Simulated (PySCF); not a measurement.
A PySCF script (with the pyscf-properties extension) for the NMR shieldings of `InChI=1S/C4H10As2F2/c1-4(6,2-5)3(7)8/h3H,2,5-6H2,1H3/t4-/m1/s1`, on a GFN2-xTB geometry:

```python
import basis_set_exchange as bse
import numpy as np
from pyscf import gto, dft
from pyscf.prop import nmr

atoms = """
C    -0.528172   -0.035453   -1.354173
C    -0.409297    0.025873    0.162237
As   -2.001067   -0.824329    1.077809
C     0.871560   -0.637745    0.654201
As    2.555634    0.325998    0.171146
C    -0.434253    1.465773    0.627438
F    -1.672455    2.004044    0.452523
F     0.418444    2.257140   -0.082477
H     0.343219    0.429008   -1.823843
H    -1.420378    0.495176   -1.688235
H    -0.591601   -1.073427   -1.683487
H    -2.978016   -0.463725    0.002566
H    -1.773084   -2.146350    0.393542
H     0.851795   -0.692867    1.753273
H     0.911744   -1.664359    0.275849
H     3.409014   -0.841271    0.593243
H     2.611399   -0.197308   -1.235351
H    -0.173245    1.580139    1.692084
"""
names = dict.fromkeys(["C", "As", "F", "H"], "pcSseg-1")
basis = {el: gto.basis.parse(bse.get_basis(n, elements=[el], fmt="nwchem")) for el, n in names.items()}
mol = gto.M(atom=atoms, basis=basis, charge=0, verbose=0)
mf = dft.RKS(mol, xc="PBE0")
mf.grids.level = 2
mf.grids.alignment = dft.numint.BLKSIZE   # the property module wants whole blocks of grid points
mf.conv_tol = 1e-9
mf.kernel()

calc = nmr.RKS(mf)   # GIAO
C = mf.mo_coeff
Co = C[:, mf.mo_occ > 0]
resp = mf.gen_response(singlet=True, hermi=2)
def vind(x):   # induced exchange potential for any number of trial vectors
    d = np.einsum("pi,xij,qj->xpq", C, 2 * x.reshape(-1, C.shape[1], Co.shape[1]), Co, optimize=True)
    return np.einsum("xpq,pi,qj->xij", resp(d - d.transpose(0, 2, 1)), C, Co, optimize=True).ravel()
mo1, _ = nmr.rhf.solve_mo1(calc, with_cphf=vind)
sigma = calc.kernel(mo1)
for i, s in enumerate(sigma):   # ppm
    w = np.linalg.eigvalsh((s + s.T) / 2)
    print("%2d %-2s iso %8.1f  s11 %8.1f  s22 %8.1f  s33 %8.1f" % (i, mol.atom_pure_symbol(i), w.mean(), *w))
```

**Question.** Give the expected output.

**Answer.** 
```
 0 C  iso    161.5  s11    147.4  s22    155.1  s33    181.8
 1 C  iso    140.7  s11    119.7  s22    146.3  s33    156.2
 2 As iso   1561.3  s11   1336.3  s22   1415.7  s33   1931.9
 3 C  iso    160.2  s11    138.8  s22    155.6  s33    186.1
 4 As iso   1745.7  s11   1606.4  s22   1684.4  s33   1946.3
 5 C  iso     60.2  s11     36.8  s22     70.3  s33     73.4
 6 F  iso    302.0  s11    176.4  s22    333.3  s33    396.3
 7 F  iso    301.2  s11    205.5  s22    314.7  s33    383.3
 8 H  iso     29.8  s11     24.0  s22     29.8  s33     35.6
 9 H  iso     29.8  s11     25.6  s22     27.7  s33     36.0
10 H  iso     30.4  s11     26.2  s22     28.8  s33     36.2
11 H  iso     28.1  s11     20.6  s22     25.2  s33     38.6
12 H  iso     28.6  s11     21.8  s22     25.8  s33     38.4
13 H  iso     30.1  s11     22.4  s22     32.1  s33     35.7
14 H  iso     29.2  s11     21.8  s22     31.3  s33     34.5
15 H  iso     28.8  s11     21.0  s22     24.2  s33     41.4
16 H  iso     28.5  s11     20.3  s22     26.1  s33     39.0
17 H  iso     25.6  s11     22.9  s22     25.7  s33     28.0
```

These numbers come from an equivalent density-fitted implementation of the same equations, which agrees with the script to about 0.01 ppm for H and up to a few tenths of a ppm for heavy atoms, so last digits may differ.

Relativistic effects, spin–orbit coupling among them, are left out; they matter for As and for the light atoms bonded to it.

Size and cost of the density-fitted run: 234 basis functions, roughly 50 core-seconds.
